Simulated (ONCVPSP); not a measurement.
# Before and after: ONCV potential for Fr (Z = 87)

```
Element                 : Fr
Generator               : ONCVPSP 4.0.1
Type                    : optimised norm-conserving Vanderbilt (ONCV)
Functional              : PBEsol
Relativity              : scalar-relativistic
Frozen core             : [Xe] 4f14 5d10
Valence charge          : 9
Reference configuration : 6s2 6p6 7s1
Partial waves           : 6s+7s: rc 2.85 bohr, ncon 4, nbas 9, qcut 5.4 1/bohr, 2 projectors; 6p: rc 3.00 bohr, ncon 4, nbas 8, qcut 3.9 1/bohr, 1 projector; d scattering state at 0.1 Ha: rc 3.00 bohr, ncon 4, nbas 8, qcut 3.2 1/bohr, 1 projector
Local potential         : polynomial inside 2.75 bohr (lpopt 2, dvloc0 6 Ha)
Core correction         : Teter function, fcfact 3, rcfact 1.25
```

Change: p: qcut 5.6.

Cutoffs: the cutoffs (Ha) at which the residual kinetic energy of the hardest occupied pseudo-wave falls to 1 and 0.1 mHa per electron; they do not see the model core or the augmentation charge, which bear on the density cutoff. Errors are all-electron minus pseudo energies relative to the spin-unpolarised reference configuration.

Q: Predict the effect on cutoff, ghosts and configuration errors.

A: The potential gets neither clearly harder nor softer (8.0 Ha and 9.7 Ha → 8.0 Ha and 9.7 Ha); the s channel sets the loose cutoff, while the largest relative change is in p, which becomes harder; of the 4 tests that both files solve, the error grows in 0 and shrinks in 1 by more than 15 % and 0.3 meV (median size 11.5 → 12.1 meV); neither file shows a bound ghost.

```tsv
quantity	base	changed
cutoff, loose	8.0 Ha	8.0 Ha
cutoff, tight	9.7 Ha	9.7 Ha
loose cutoff by channel	s 8.0 Ha, p 3.1 Ha	s 8.0 Ha, p 7.4 Ha
bound ghosts	none	none
GHOST(+) flags under 300 eV	none	none
error for 6s2 6p6 7s0, meV [ΔE 3.97 eV]	-0.3	-0.4
error for 6s2 6p6 7s0.5, meV [ΔE 1.52 eV]	-0.1	-0.1
error for 6s2 6p6 7s0 7p1, meV [ΔE 1.59 eV]	-23	-24
error for 6s2 6p5 7s1, meV [ΔE 16.32 eV]	-57	-48
s: phases at 2.90 bohr within 0.05 rad from the reference energy up to (Ha; the scan ends near 5)	3.2	3.2
p: phases at 3.04 bohr within 0.05 rad from the reference energy up to (Ha; the scan ends near 5)	0.3	0.3
d: phases at 3.04 bohr within 0.05 rad from the reference energy up to (Ha; the scan ends near 5)	1.5	1.5
rms error of d²Exc/dni dnj with the model core, mHa	1.62	1.57
```

Time and hardware: of two timed runs behind this, the shorter took 6.1 s of wall time and the longer 6.4 s, on one thread (processor not recorded).
